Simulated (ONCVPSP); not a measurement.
selenium: ONCV pseudisation with PBE, scalar-relativistic reference atom.

ONCVPSP 4.0.1 was run on this input:

```
# ATOM AND REFERENCE CONFIGURATION
# atsym  z   nc   nv     iexc    psfile
  Se 34.00    6    2        4      upf
#
#   n    l    f
    1    0    2.00
    2    0    2.00
    2    1    6.00
    3    0    2.00
    3    1    6.00
    3    2   10.00
    4    0    2.00
    4    1    4.00
#
# PSEUDOPOTENTIAL AND OPTIMIZATION
# lmax
    1
#
#   l,   rc,      ep,       ncon, nbas, qcut
    0    1.15    0.00    4    7    5.30
    1    1.70    0.00    4    7    4.20
#
# LOCAL POTENTIAL
# lloc, lpopt,  rc(5),   dvloc0
    4    5    0.80    6.00
#
# VANDERBILT-KLEINMAN-BYLANDER PROJECTORs
# l, nproj, debl
    0    1    0.90
    1    2    3.10
#
# MODEL CORE CHARGE
# icmod, fcfact, rcfact
    3    5.75    1.25
#
# LOG DERIVATIVE ANALYSIS
# epsh1, epsh2, depsh
   -2.00    5.00    0.02
#
# OUTPUT GRID
# rlmax, drl
    6.00    0.01
#
# TEST CONFIGURATIONS
# ncnf
    4
# nvcnf
#   n    l    f
    2
    4    0    2.00
    4    1    3.00
#
    2
    4    0    2.00
    4    1    2.00
#
    2
    4    0    2.00
    4    1    1.00
#
    2
    4    0    1.00
    4    1    5.00
#
```

Command:

```bash
oncvpsp.x < Se.dat > Se.out
```

Output (shortened: citation, most of the input echo, consistency checks and plot data are left out):

```
ONCVPSP  (Optimized Norm-Conservinng Vanderbilt PSeudopotential)
scalar-relativistic version 4.0.1

#   n    l    f        energy (Ha)
    1    0    2.00    -4.5955541E+02
    2    0    2.00    -5.9063462E+01
    2    1    6.00    -5.1949331E+01
    3    0    2.00    -7.8464607E+00
    3    1    6.00    -5.6219110E+00
    3    2   10.00    -1.9523039E+00
    4    0    2.00    -6.3530042E-01
    4    1    4.00    -2.3929200E-01

Reference configufation results
  iterations    24
  all-electron total energy (Ha)   -2.42996348D+03

Begin loop to  construct optimized pseudo wave functions
and semi-local pseudopoentials for all angular momenta

Calculating optimized projector #   1

 for l=   0

    Fraction of norm inside rc  0.138315
    Optimizing pswf for qcut=   5.30 a_B^-1,  ecut=  14.05 Ha

optimize: ERROR ps0norm > uunorm, code will stop
```

The run stopped because the continuity conditions at rc already need more norm inside rc than the all-electron wave has, so norm conservation cannot be met.

The run took about 0.21 s on one core of a shared server CPU.
